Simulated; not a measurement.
A set of 12 reactions (atomization), with CCSD(T)/CBS values in kJ/mol:

| reaction | ΔE |
| --- | --- |
| `C=C=NB(C)C` → B• + 4 C• + 8 H• + N• | 5832.8 |
| `CC1C[SiH2]S1` → 3 C• + 8 H• + S• + Si• | 4844.9 |
| `O[CH]1[S][Al]1[OH]` → Al• + C• + 3 H• + 2 O• + S• | 2938.5 |
| `[CH2]1[AlH][GeH2][SiH2]1` → Al• + C• + Ge• + 7 H• + Si• | 3333.3 |
| `C1N[SiH2][Te]1` → C• + 5 H• + N• + Si• + Te• | 2983.4 |
| `CN=C=C=O` → 3 C• + 3 H• + N• + O• | 3427.5 |
| `[CH3][GaH][O]CF` → 2 C• + F• + Ga• + 6 H• + O• | 3928.0 |
| `COB1OC=C1F` → B• + 3 C• + F• + 4 H• + 2 O• | 4807.4 |
| `[SiH]O[SiH3]` → 4 H• + O• + 2 Si• | 2256.7 |
| `N=C(N)Br` → Br• + C• + 3 H• + 2 N• | 2467.8 |
| `BC=C1CC1` → B• + 4 C• + 7 H• | 4878.4 |
| `COC1(F)C=C1` → 4 C• + F• + 5 H• + O• | 4538.3 |

Computed with an electronic-structure code on PBE0-D4/def2-TZVP structures; ΔE is electronic, products minus reactants. CCSD(T)/CBS adds triple-zeta CCSD(T) − MP2 to the extrapolated MP2 energy (def2 sets, frozen cores). This one scheme is used for every species, atoms too. Functionals use def2-TZVPP. B3LYP here is the variant with VWN-RPA as its local correlation; programs differ in this. Open shells (•) are unrestricted, without spin–orbit coupling. Spin–orbit coupling would lower the free atoms: a little for Al, B, C, F, O, S, Si; clearly for Br, Ga, Ge; strongly for Te. def2 core potentials past Kr. For Br, Ga, Ge, Te outer-core shells are correlated without core-valence functions, so the limit isn't a true one: a few kJ/mol of doubt a bond, and 10 to 20 or more in all where bonds break to atoms. Scalar relativity is left out up to krypton. Each species was taken in one conformer, which may not be the lowest.

Problem. Give the mean, mean absolute and largest difference (level minus CCSD(T)/CBS, kJ/mol) for: r2SCAN-D4, PBE0-D4, B3LYP-D4, ωB97X-V, ωB97M-V, B2PLYP, PBE, r2SCAN, B3LYP, HF/def2-TZVPP, CCSD(T)/def2-TZVPP, MP2/def2-QZVPP, SCS-MP2/def2-QZVPP, HF/CBS(def2). (An estimate is asked.)

Solution. The calculation gave: 
```tsv
level	mean	mean absolute	largest
r2SCAN-D4	22.6	32.1	72.5
PBE0-D4	25.2	48.6	99.0
B3LYP-D4	4.4	28.0	72.0
ωB97X-V	15.2	16.4	32.5
ωB97M-V	16.0	23.2	54.6
B2PLYP	-35.4	36.6	-70.8
PBE	92.5	108.3	216.3
r2SCAN	17.7	28.5	66.0
B3LYP	-28.5	40.3	-77.9
HF/def2-TZVPP	-1109.5	1109.5	-1483.1
CCSD(T)/def2-TZVPP	-104.5	104.5	-134.3
MP2/def2-QZVPP	37.7	47.6	118.6
SCS-MP2/def2-QZVPP	16.9	21.1	43.8
HF/CBS(def2)	-1103.6	1103.6	-1476.5
```

The largest T1 diagnostic in the set is 0.018, for Al• (customary mark 0.045).

CCSD(T)/CBS is a level of theory with its own doubt, and the functionals carry their triple-zeta basis error, so these figures describe this set and don't rank the functionals.

Wall-clock times of runs on species here (7 to 14 atoms): PBE0-D4/def2-TZVPP single point (12 runs), 1.7 to 6.5 s each; r2SCAN-D4/def2-TZVPP single point (12 runs), 2.7 to 7.5 s each; wB97X-V/def2-TZVPP single point (12 runs), 4.1 to 14 s each; wB97M-V/def2-TZVPP single point (12 runs), 6 to 20 s each; PBE0-D4/def2-TZVP relaxation (12 runs), 13 to 87 s each; PBE0-D4/def2-TZVP vibrational analysis (6 runs), 52 s to 3.4 min each. They ran on 2 to 4 threads of Arm Neoverse V1 or Arm Neoverse V2 (where recorded). Some hosts were shared, and the program was a development build.
